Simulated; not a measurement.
Reaction (formal exchange of groups at a B–S bond): `[SiH3]CBS` + `F[SiH3]` → `F[SiH2]BC[SiH3]` + H₂S

Gas-phase electronic energies from the program, PBE0-D4/def2-TZVP geometries. CCSD(T)/CBS is the MP2 limit (def2-TZVPP, def2-QZVPP) plus CCSD(T) − MP2 in def2-TZVPP, frozen cores. This one scheme is used for every species. Functionals use def2-TZVPP. B3LYP here is the variant with VWN-RPA as its local correlation; programs differ in this. Each species was taken in one conformer, which may not be the lowest.

```tsv
level	ΔE (kJ/mol)	difference from CCSD(T)/CBS
PBE-D4	109.3	-5.1
PBE0-D4	111.0	-3.4
B3LYP-D4	113.1	-1.3
ωB97M-V	115.0	0.6
CCSD(T)/def2-TZVPP	115.6	1.2
HF/def2-QZVPP	117.5	3.1
MP2/def2-QZVPP	124.2	9.8
SCS-MP2/def2-QZVPP	121.4	7.0
MP2/CBS(def2)	123.9	9.5
CCSD/CBS(def2)	112.7	-1.7
CCSD(T)/CBS	114.4	0
```

Largest T1 diagnostic among the species: 0.013.

CCSD(T)/CBS has its own doubt, a few kJ/mol and more with outer-core shells, so smaller differences from it don't rank the levels.

Wall-clock times of runs on species here (3 to 13 atoms): PBE-D4/def2-TZVPP single point (4 runs), 0.2 to 4.2 s each; CCSD(T)/def2-TZVPP single point (4 runs), 0.3 s to 7.6 min each. They ran on 2 to 4 threads of Arm Neoverse V1 (where recorded). Some hosts were shared with other jobs. The program was a development build.
